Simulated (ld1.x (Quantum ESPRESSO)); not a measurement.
# Building the RRKJ potential for Ce (Z = 58) (PBE, scalar-relativistic).

The input file (ld1.x (Quantum ESPRESSO) 7.5):

```
&input
   title='Ce', zed=58., rel=1, dft='PBE', iswitch=3,
   config='[Xe] 4f1 5d1 6s2 6p0',
   nld=4, rlderiv=4.20, eminld=-4.0, emaxld=5.0, deld=0.02
 /
 &inputp
   pseudotype=2, tm=.false., lloc=0,
   nlcc=.true., new_core_ps=.true.,
   file_pseudopw='Ce.UPF', file_wfcaegen='ae.wfc', file_wfcncgen='nc.wfc', file_beta='beta', file_chi='chi'
 /
4
5P  2  1   6.00   0.00  2.05  2.05  0.0
5D  3  2   1.00   0.00  3.85  3.85  0.0
4F  4  3   1.00   0.00  1.40  1.40  0.0
6S  1  0   2.00   0.00  3.70  3.70  0.0
 &test
   configts(1)='4f1 5p6 5d1 6s2 6p0'
 /
```

Command:

```bash
ld1.x < Ce.in > Ce.out
```

Resulting log (shortened: banner, matrices, multipoles, cross overlaps and the repeated all-electron block are left out):

```
Program LD1 v.7.5
     --------------------------- All-electron run ----------------------------

     Ce
     scalar relativistic calculation

     atomic number is 58.00
     dft =PBE   lsd =0 sic =0 latt =0  beta=0.20 tr2=1.0E-14
     Exchange-correlation= PBE
                           (   1   4   3   4   0   0   0)
     mesh =1255 r(mesh) = 100.94310 a.u. xmin = -7.00 dx = 0.01250
     1 Ry =  13.60569312 eV, c = 137.03599908

     n l     nl                  e(Ry)          e(Ha)          e(eV)
     1 0     1S 1( 2.00)     -2959.8822     -1479.9411    -40271.2494
     2 0     2S 1( 2.00)      -473.9186      -236.9593     -6447.9906
     2 1     2P 1( 6.00)      -424.4245      -212.2122     -5774.5890
     3 0     3S 1( 2.00)      -102.0511       -51.0255     -1388.4756
     3 1     3P 1( 6.00)       -86.3125       -43.1563     -1174.3417
     4 0     4S 1( 2.00)       -20.6496       -10.3248      -280.9523
     4 1     4P 1( 6.00)       -15.5126        -7.7563      -211.0600
     3 2     3D 1(10.00)       -63.9638       -31.9819      -870.2723
     5 0     5S 1( 2.00)        -2.9833        -1.4916       -40.5896
     5 1     5P 1( 6.00)        -1.7070        -0.8535       -23.2249
     4 2     4D 1(10.00)        -8.1205        -4.0602      -110.4850
     4 3     4F 1( 1.00)        -0.3955        -0.1978        -5.3816
     5 2     5D 1( 1.00)        -0.2248        -0.1124        -3.0589
     6 0     6S 1( 2.00)        -0.2752        -0.1376        -3.7445
     6 1     6P 1( 0.00)        -0.0991        -0.0495        -1.3482

     final scf error:  9.6E-15 reached in  34 iterations

     Etot =  -17720.920199 Ry,   -8860.460100 Ha, -241105.402089 eV

     Ekin =   18783.408991 Ry,    9391.704496 Ha,  255561.298542 eV
     Encl =  -42926.196824 Ry,  -21463.098412 Ha, -584040.660919 eV
     Eh   =    6840.264268 Ry,    3420.132134 Ha,   93066.536514 eV
     Exc  =    -418.396635 Ry,    -209.198318 Ha,   -5692.576226 eV

     normalization and overlap integrals

     s(1S/1S) =  1.000000  <r> =   0.0246  <r2> =    0.0008  r(max) =   0.0158
     s(2S/2S) =  1.000000  <r> =   0.1052  <r2> =    0.0131  r(max) =   0.0887
     s(2P/2P) =  1.000000  <r> =   0.0924  <r2> =    0.0104  r(max) =   0.0717
     s(3S/3S) =  1.000000  <r> =   0.2786  <r2> =    0.0887  r(max) =   0.2534
     s(3P/3P) =  1.000000  <r> =   0.2767  <r2> =    0.0887  r(max) =   0.2502
     s(4S/4S) =  1.000000  <r> =   0.6373  <r2> =    0.4581  r(max) =   0.5928
     s(4P/4P) =  1.000000  <r> =   0.6748  <r2> =    0.5175  r(max) =   0.6154
     s(3D/3D) =  1.000000  <r> =   0.2536  <r2> =    0.0758  r(max) =   0.2049
     s(5S/5S) =  1.000000  <r> =   1.5175  <r2> =    2.5863  r(max) =   1.3697
     s(5P/5P) =  1.000000  <r> =   1.7596  <r2> =    3.5093  r(max) =   1.5520
     s(4D/4D) =  1.000000  <r> =   0.7442  <r2> =    0.6422  r(max) =   0.6551
     s(4F/4F) =  1.000000  <r> =   1.1051  <r2> =    1.6272  r(max) =   0.7061
     s(5D/5D) =  1.000000  <r> =   2.9518  <r2> =   10.5529  r(max) =   2.1480
     s(6S/6S) =  1.000000  <r> =   4.3478  <r2> =   21.4049  r(max) =   3.7231
     s(6P/6P) =  1.000000  <r> =   5.9220  <r2> =   40.2248  r(max) =   4.9016

     ------------------------ End of All-electron run ------------------------

     --------------------- Generating NC pseudopotential ---------------------

      Generating local pot.: lloc=0, matching radius rcloc =   3.7000

      Computing core charge for nlcc:

       r > 1.16 : true rho core
      Core charge pseudized with two Bessel functions
      Integrated core pseudo-charge :  18.74

      Wfc   5P  rcut= 2.043  Estimated cut-off energy=       42.95 Ry
      This function has    0 nodes for 0 < r <    2.043

      Wfc   5D  rcut= 3.817  Estimated cut-off energy=       16.13 Ry
      This function has    0 nodes for 0 < r <    3.817

      Wfc   4F  rcut= 1.404  Estimated cut-off energy=      150.08 Ry
      This function has    0 nodes for 0 < r <    1.404

     ------------------- End of pseudopotential generation -------------------

     Computing logarithmic derivative in   4.19262
     Message from routine compute phi:
     negative determinant

      ld=  -0.172318 f2ae  0.082937 faenor  0.574123
     Computing logarithmic derivative in   4.19262
     Computing the partial wave expansion
       no projector for channel:   0
     R is outside the sphere for l=    1 j= 0.00
     R is outside the sphere for l=    2 j= 0.00
     R is outside the sphere for l=    3 j= 0.00

     ---------------------- Testing the pseudopotential ----------------------

     Ce
     scalar relativistic calculation

     atomic number is 58.00   valence charge is 10.00
     dft =PBE   lsd =0 sic =0 latt =0  beta=0.20 tr2=1.0E-14
     mesh =1255 r(mesh) = 100.94310 xmin = -7.00 dx = 0.01250

     n l     nl             e AE (Ry)        e PS (Ry)    De AE-PS (Ry)
     4 3     4F   1( 1.00)       -0.39554       -0.39554        0.00000
     2 1     5P   1( 6.00)       -1.70700       -1.70700       -0.00000
     3 2     5D   1( 1.00)       -0.22482       -0.22482        0.00000
     1 0     6S   1( 2.00)       -0.27522       -0.27522        0.00000
     3 1     6P   1( 0.00)       -0.09909       -0.07623       -0.02286  !

     eps = 2.7E-16  iter =  3

     Etot =  -17720.920199 Ry,   -8860.460100 Ha, -241105.402089 eV
     Etotps =   -94.240599 Ry,     -47.120300 Ha,   -1282.208672 eV

     Ekin =      31.149024 Ry,      15.574512 Ha,     423.804057 eV
     Encl =     -65.946973 Ry,     -32.973487 Ha,    -897.254279 eV
     Ehrt =      40.438136 Ry,      20.219068 Ha,     550.188869 eV
     Ecxc =     -53.907031 Ry,     -26.953516 Ha,    -733.442523 eV
     (Ecc =     -43.740841 Ry,     -21.870421 Ha,    -595.124466 eV)
     Epseu=     -45.973755 Ry,     -22.986877 Ha,    -625.504796 eV

     ---------------------- End of pseudopotential test ----------------------
```

Generation and configuration tests took about 2.5 s on one core of a shared server CPU.

Transferability test of the new file with ld1.x, input:

```
&input
   title='Ce', zed=58., rel=1, dft='PBE', iswitch=2,
   config='[Xe] 4f1 5d1 6s2 6p0'
 /
 &test
   file_pseudo='Ce.UPF', nconf=8,
   configts(1)='4f1 5p6 5d1 6s2 6p0',
   configts(2)='4f1 5p6 5d1 6s1 6p0',
   configts(3)='4f1 5p6 5d1 6s0 6p0',
   configts(4)='4f1 5p6 5d0 6s0 6p0',
   configts(5)='4f1 5p6 5d1 6s1 6p1',
   configts(6)='4f1 5p6 5d2 6s0 6p0',
   configts(7)='4f0 5p6 5d1 6s2 6p0',
   configts(8)='4f2 5p6 5d0 6s2 6p0'
 /
```

```bash
ld1.x < Ce.test.in > Ce.test.out
```

Pseudopotential blocks of its output, shortened (energy terms left out; the distinct warnings before each block abridged to one line each):

```
     Warning: n=2, l=1 expected 0 nodes, found 1
     Warning: n=4, l=3 expected 0 nodes, found 1
     ---------------------- Testing the pseudopotential ----------------------

     n l     nl             e AE (Ry)        e PS (Ry)    De AE-PS (Ry)
     4 3     4F   1( 1.00)       -0.39554       -0.39554        0.00000
     2 1     5P   1( 6.00)       -1.70700       -1.70700       -0.00000
     3 2     5D   1( 1.00)       -0.22482       -0.22482        0.00000
     1 0     6S   1( 2.00)       -0.27522       -0.27522        0.00000
     3 1     6P   1( 0.00)       -0.09909       -0.07623       -0.02286  !

     eps = 6.4E-15  iter = 16

     Etot =  -17720.920200 Ry,   -8860.460100 Ha, -241105.402098 eV
     Etotps =   -94.240599 Ry,     -47.120300 Ha,   -1282.208675 eV

     ---------------------- End of pseudopotential test ----------------------

          ---------------------- Testing the pseudopotential ----------------------

     n l     nl             e AE (Ry)        e PS (Ry)    De AE-PS (Ry)
     4 3     4F   1( 1.00)       -0.82941       -0.82184       -0.00757  !
     2 1     5P   1( 6.00)       -2.13984       -2.13639       -0.00345
     3 2     5D   1( 1.00)       -0.62936       -0.62824       -0.00112
     1 0     6S   1( 1.00)       -0.62399       -0.62447        0.00047
     3 1     6P   1( 0.00)       -0.40113       -0.35879       -0.04234  !

     eps = 9.2E-15  iter = 12

     Etot =  -17720.474066 Ry,   -8860.237033 Ha, -241099.332134 eV
     Etotps =   -93.794232 Ry,     -46.897116 Ha,   -1276.135536 eV
     dEtot_ae =       0.446134 Ry
     dEtot_ps =       0.446367 Ry,   Delta E=      -0.000233 Ry

     ---------------------- End of pseudopotential test ----------------------

          ---------------------- Testing the pseudopotential ----------------------

     n l     nl             e AE (Ry)        e PS (Ry)    De AE-PS (Ry)
     4 3     4F   1( 1.00)       -1.33614       -1.32057       -0.01557  !
     2 1     5P   1( 6.00)       -2.64115       -2.63585       -0.00530  !
     3 2     5D   1( 1.00)       -1.09179       -1.09010       -0.00168
     1 0     6S   1( 0.00)       -1.01157       -1.01501        0.00343
     3 1     6P   1( 0.00)       -0.74086       -0.67365       -0.06721  !

     eps = 3.8E-15  iter = 10

     Etot =  -17719.659619 Ry,   -8859.829810 Ha, -241088.251026 eV
     Etotps =   -92.978004 Ry,     -46.489002 Ha,   -1265.030189 eV
     dEtot_ae =       1.260581 Ry
     dEtot_ps =       1.262595 Ry,   Delta E=      -0.002015 Ry

     ---------------------- End of pseudopotential test ----------------------

          ---------------------- Testing the pseudopotential ----------------------

     n l     nl             e AE (Ry)        e PS (Ry)    De AE-PS (Ry)
     4 3     4F   1( 1.00)       -2.10539       -2.08812       -0.01726  !
     2 1     5P   1( 6.00)       -3.37517       -3.36958       -0.00559  !
     3 2     5D   1( 0.00)       -1.73911       -1.72789       -0.01121  !
     1 0     6S   1( 0.00)       -1.51986       -1.52324        0.00339
     3 1     6P   1( 0.00)       -1.18253       -1.06358       -0.11895  !

     eps = 3.0E-17  iter =  9

     Etot =  -17718.250004 Ry,   -8859.125002 Ha, -241069.072228 eV
     Etotps =   -91.573811 Ry,     -45.786906 Ha,   -1245.925173 eV
     dEtot_ae =       2.670196 Ry
     dEtot_ps =       2.666788 Ry,   Delta E=       0.003408 Ry

     ---------------------- End of pseudopotential test ----------------------

          ---------------------- Testing the pseudopotential ----------------------

     n l     nl             e AE (Ry)        e PS (Ry)    De AE-PS (Ry)
     4 3     4F   1( 1.00)       -0.47843       -0.50230        0.02387  !
     2 1     5P   1( 6.00)       -1.78934       -1.81687        0.02753  !
     3 2     5D   1( 1.00)       -0.29073       -0.31484        0.02411  !
     1 0     6S   1( 1.00)       -0.32100       -0.33829        0.01729  !
     3 1     6P   1( 1.00)       -0.13708       -0.12389       -0.01319  !

     eps = 7.5E-15  iter = 16

     Etot =  -17720.740145 Ry,   -8860.370073 Ha, -241102.952329 eV
     Etotps =   -94.033906 Ry,     -47.016953 Ha,   -1279.396467 eV
     dEtot_ae =       0.180055 Ry
     dEtot_ps =       0.206693 Ry,   Delta E=      -0.026639 Ry

     ---------------------- End of pseudopotential test ----------------------

          ---------------------- Testing the pseudopotential ----------------------

     n l     nl             e AE (Ry)        e PS (Ry)    De AE-PS (Ry)
     4 3     4F   1( 1.00)       -0.67767       -0.65534       -0.02233  !
     2 1     5P   1( 6.00)       -2.00010       -1.98919       -0.01090  !
     3 2     5D   1( 2.00)       -0.52983       -0.52893       -0.00090
     1 0     6S   1( 0.00)       -0.55955       -0.56208        0.00253
     3 1     6P   1( 0.00)       -0.35335       -0.31971       -0.03363  !

     eps = 8.5E-15  iter = 14

     Etot =  -17720.461758 Ry,   -8860.230879 Ha, -241099.164678 eV
     Etotps =   -93.779305 Ry,     -46.889653 Ha,   -1275.932452 eV
     dEtot_ae =       0.458442 Ry
     dEtot_ps =       0.461294 Ry,   Delta E=      -0.002852 Ry

     ---------------------- End of pseudopotential test ----------------------

          ---------------------- Testing the pseudopotential ----------------------

     n l     nl             e AE (Ry)        e PS (Ry)    De AE-PS (Ry)
     4 3     4F   1( 0.00)       -1.46819       -1.56883        0.10065  !
     2 1     5P   1( 6.00)       -2.49942       -2.54389        0.04447  !
     3 2     5D   1( 1.00)       -0.83934       -0.83870       -0.00064
     1 0     6S   1( 2.00)       -0.72689       -0.71692       -0.00997  !
     3 1     6P   1( 0.00)       -0.46870       -0.40372       -0.06498  !

     eps = 2.3E-15  iter = 12

     Etot =  -17720.006452 Ry,   -8860.003226 Ha, -241092.969929 eV
     Etotps =   -93.273788 Ry,     -46.636894 Ha,   -1269.054532 eV
     dEtot_ae =       0.913748 Ry
     dEtot_ps =       0.966812 Ry,   Delta E=      -0.053064 Ry

     ---------------------- End of pseudopotential test ----------------------

          BEWARE! Errors in PS-KS equations
     Warning: n=3, l=1 expected 1 nodes, found 2
     Warning: n=3, l=2 expected 0 nodes, found 2
     ---------------------- Testing the pseudopotential ----------------------

     n l     nl             e AE (Ry)        e PS (Ry)    De AE-PS (Ry)
     4 3     4F   1( 2.00)       -0.04597       -0.00124       -0.04473  !
     2 1     5P   1( 6.00)       -1.52909       -0.92220       -0.60690  !
     3 2     5D   1( 0.00)       -0.15552       -0.15552        0.00000
     1 0     6S   1( 2.00)       -0.25152       -0.00000       -0.25152  !
     3 1     6P   1( 0.00)       -0.09260       -0.09260        0.00000

     eps = 5.5E-15  iter = 41

     Etot =  -17720.943238 Ry,   -8860.471619 Ha, -241105.715550 eV
     Etotps =   -51.966131 Ry,     -25.983065 Ha,    -707.035225 eV
     dEtot_ae =      -0.023038 Ry
     dEtot_ps =      42.274469 Ry,   Delta E=     -42.297507 Ry

     ---------------------- End of pseudopotential test ----------------------
```
